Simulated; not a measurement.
Cn I, 112 electrons, occupied as [Rn] 5f14 6d10 7s2 (a chosen configuration; the ground configuration is not known).

Calculated with a radial shooting solver on a logarithmic mesh with Libxc functionals: scalar-relativistic Kohn-Sham, SCAN, spin-polarised, spherical densities, finite nucleus; meta-GGA in the generalised Kohn-Sham scheme; Fermi nuclear charge, rms radius 6.07 fm (estimated from 0.836 A^(1/3) + 0.57 fm).

Energy parts (hartree):
part                        energy
total                  -46916.1460
kinetic                 62087.6500
electron-nucleus      -125041.2574
Hartree                 16721.0336
exchange-correlation     -683.5722

Orbitals (lengths in bohr, moments of r in powers of bohr; r(max) is where P^2 peaks; r(90%) holds 90 % of the orbital's charge):
orbital,occ.,eigenvalue (hartree),r(max),r(90%),<r>
1s,2,-7067.992,0.005268,0.0187,0.009808
2s,2,-1440.361,0.03428,0.0652,0.04117
2p,6,-1082.030,0.03183,0.0684,0.04155
3s,2,-386.4850,0.09926,0.159,0.1075
3p,6,-290.6979,0.1078,0.176,0.1172
3d,10,-232.3513,0.08954,0.167,0.1083
4s,2,-110.5193,0.2203,0.328,0.2294
4p,6,-79.49302,0.2464,0.371,0.2574
4d,10,-57.19834,0.2493,0.391,0.2661
4f,14,-36.54514,0.2105,0.384,0.2528
5s,2,-28.50681,0.4394,0.638,0.4540
5p,6,-18.24113,0.5037,0.740,0.5241
5d,10,-10.11167,0.5531,0.850,0.5909
5f,14,-2.68678,0.6112,1.07,0.7088
6s,2,-4.95757,0.8743,1.31,0.9310
6p,6,-2.25289,1.062,1.67,1.170
6d,10,-0.30695,1.388,2.68,1.750
7s,2,-0.34975,2.094,3.63,2.470

The highest occupied level is 6d at -8.353 eV. The electron density at the nucleus is 4.052e+07 e/bohr^3 (large components only). Summed over all electrons, <r^2> = 78.05 bohr^2, which gives a Langevin (diamagnetic) susceptibility term of -61.8 x 10^-6 cm^3/mol.

Run time: the run behind this took 0.53 s of wall time on one thread (processor not recorded).
